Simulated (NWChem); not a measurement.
|  | SMILES | formula | geometry optimised at |
|---|---|---|---|
| A | [Ag][F] | AgF | PBE0-D3(BJ)/def2-TZVP |
| B | [Cl][In] | InCl, singlet | PBE0/def2-SVP |
| C | N[Si@](O)(F)CF | CH5F2NOSi | PBE0/def2-SVP |
| D | [Si](CN)(O)(F)F | CH5F2NOSi | PBE0/def2-SVP |

**Question.** Rank by dipole moment, lowest first, as NWChem gives it at CAM-B3LYP/def2-SVP; def2 core potentials past Kr. Flexible species stand in one conformer each, which need not be the lowest.

**Answer.** C (0.49 D), D (1.44 D), B (3.18 D), A (5.43 D)
